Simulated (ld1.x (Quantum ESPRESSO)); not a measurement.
Transferability test, RRKJ potential for Hf (Z = 72)

```
Element                 : Hf (Z = 72)
Generator               : ld1.x (Quantum ESPRESSO) 7.5
Type                    : norm-conserving RRKJ (Kleinman–Bylander form)
Functional              : PBE
Relativity              : fully relativistic
Frozen core             : [Kr] 4d10 4f14
Valence charge          : 12
Reference configuration : 5s2 5p6 5d2 6s1 6p0 (charge +1)
Partial waves           : 5s (bound): rc 1.58 bohr; 5p (bound): rc 1.76 bohr; 5d (bound): rc 2.26 bohr
Local potential         : all-electron potential smoothed inside 1.54 bohr (lloc = -1)
Core correction         : Bessel-smoothed model core inside 1.70 bohr
```

Open shells are filled in proportion to 2j + 1 (rel_dist='average').

Occupied shells without a wave of their own: 6s. They enter only through the test configuration that unscreens the potential, and ld1.x also counts them in the model core charge.

Energies are relative to the spin-unpolarised reference configuration 5s2 5p6 5d2 6s1 6p0; without spin polarisation the order of configurations can differ from experiment.

ld1.x takes every shell without a wave as core, so the model core holds the 6s electrons as well and exchange and correlation see them twice. This cancels in the reference configuration, but the file is broken for other ones, and its errors say nothing about a proper core correction.

| valence configuration | charge | ΔE all-electron (eV) | error AE − PS (meV) |
| --- | --- | --- | --- |
| 5s2 5p6 5d2 6s2 6p0 | 0 | -7.980 | -34 |
| 5s2 5p6 5d2 6s0 6p0 | +2 | 14.180 | -170 |
| 5s2 5p6 5d1 6s0 6p0 | +3 | 35.963 | -382 |
| 5s2 5p6 5d2.5 6s1.5 6p0 | 0 | -6.726 | -42 |
| 5s2 5p6 5d2 6s1 6p1 | 0 | -4.181 | -61 |
| 5s1 5p6 5d2 6s2 6p0 | +1 | 65.001 | -198 |
| 5s2 5p6 5d2 6s1.5 6p0 | +0.5 | -4.724 | +4.3 |

Levels in the configuration 5s2 5p6 5d2 6s1.5 6p0:

```csv
level,all-electron (eV),pseudo (eV)
5s j=1/2,-70.152,-70.078
5p j=1/2,-44.442,-44.371
5p j=3/2,-36.678,-36.613
5d j=3/2,-6.101,-6.031
5d j=5/2,-5.622,-5.551
6s j=1/2,-7.949,-7.910
```

Run time: the calculation behind this took 3.4 s (wall time) on one thread (processor not recorded).
